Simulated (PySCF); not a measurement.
trans-Sn(NCMe)2F4, C₄H₆F₄N₂Sn.
Geometry (PBE0-D3(BJ)/def2-SVP, Å), atoms numbered from 1 in this order:
```
atom  x, y, z in Å
Sn1    0.0988    0.0027    0.0031
N2     0.0829   -0.0052    2.2915
C3     0.0205   -0.0086    3.4395
C4    -0.0609   -0.0120    4.8825
H5     0.4350    0.8835    5.2829
H6     0.4369   -0.9082    5.2791
H7    -1.1157   -0.0134    5.1919
N8     0.0692    0.0261   -2.2847
C9     0.0026    0.0162   -3.4325
C10   -0.0813    0.0058   -4.8753
H11   -0.7173   -0.8292   -5.2017
H12    0.9239   -0.1148   -5.3034
H13   -0.5152    0.9529   -5.2268
F14    2.0383    0.0108    0.0003
F15   -1.8427   -0.0128    0.0135
F16    0.0863    1.9429    0.0152
F17    0.1100   -1.9375   -0.0149
```

Computed at PBE0/pcSseg-1 (def2-TZVP on Sn) (PySCF, non-relativistic but for the core potentials past Kr), with Q(14N) = 0.02044 b: N2, 14N (I = 1): χzz = -2.693 MHz, η = 0.000.

**Question.** Find the zero-field quadrupole resonance frequencies of 14N at N2.

**Answer.** From ν± = (3/4)|χ|(1 ± η/3) and ν0 = |χ|η/2: ν+ 2.020 MHz, ν− 2.019 MHz (nitrogen bonded to C and Sn).

In a crystal, neighbours and librations shift these lines. Isolated species at its PBE0-D3(BJ)/def2-SVP geometry, gas phase. Atoms past krypton carry effective core potentials; spin–orbit coupling is left out. The small basis limits the accuracy of the gradients.

These values come from a run that also computed NMR shieldings. Time: 2.7 min (with the writing of density and orbital grids); peak memory 1.4 GiB. Hardware: one thread, AMD EPYC (x86_64), shared host with 64 logical CPUs at a one-minute load of 55.
